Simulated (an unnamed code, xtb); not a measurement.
# Two isomers of C5H5FP2

We compare a, `CC1=PC=C(F)P=C1`, a singlet, with b, `CC1=PC=PC=C1F`, a singlet. Both are isolated molecules in the gas phase, relaxed with B3LYP-D3(BJ)/def2-SVP.

Problem. Estimate which is lower in electronic energy at CCSD(T)/def2-SVP + ΔMP2/def2-TZVPP, and by roughly how much.

Solution. The CCSD(T)/def2-SVP + ΔMP2/def2-TZVPP calculation puts structure b lower, by 6.6 kcal/mol.

How the difference moves with the method:

```csv
level,geometry,E(b) − E(a) (kcal/mol),departure from the last row (kcal/mol),"job, with rough time for the two"
GFN2-xTB,GFN2-xTB,−1.0,+5.6,optimisation
HF/STO-3G,GFN2-xTB,+0.8,+7.4,"single point, 0.48 s"
r2SCAN-D4/def2-SVP,GFN2-xTB,−7.7,−1.1,"single point, 4.5 s"
B3LYP-D3(BJ)/def2-SVP,B3LYP-D3(BJ)/def2-SVP,−6.5,+0.1,"optimisation, 32 s"
HF/def2-SVP,B3LYP-D3(BJ)/def2-SVP,−7.5,−0.9,part of the CCSD(T) run
MP2/def2-SVP,B3LYP-D3(BJ)/def2-SVP,−7.6,−1.0,part of the CCSD(T) run
CCSD(T)/def2-SVP,B3LYP-D3(BJ)/def2-SVP,−6.8,−0.2,single point
CCSD(T)/def2-SVP + ΔMP2/def2-TZVPP,B3LYP-D3(BJ)/def2-SVP,−6.6,,"single point, 86 s"
```

As drawn, both hold the same kinds of bond in the same numbers.

HF/STO-3G puts the two in the other order. The largest departure from CCSD(T)/def2-SVP + ΔMP2/def2-TZVPP is that of HF/STO-3G, 7.4 kcal/mol. The last row adds to CCSD(T) the change of the MP2 difference between the two basis sets, here +0.2 kcal/mol.

With thermal terms from frequencies at re-optimised GFN2-xTB minima (ideal gas, soft modes damped towards free rotors, one conformer each, 298.15 K, 1 atm): the zero-point term adds +0.1 kcal/mol; ΔH is −6.6 and ΔG −6.3 kcal/mol.

The correlated steps freeze 16 core orbitals. Programs: unnamed code, xtb 6.7.1; the last row on 4 threads of Arm Neoverse V1 on a shared host.

Wall-clock times with 13 atoms in the input: unnamed code (10 runs), 0.24 to 30 s each. They ran on 4 threads of Arm Neoverse V1. The machines were shared with other jobs. The unnamed code was a development build.
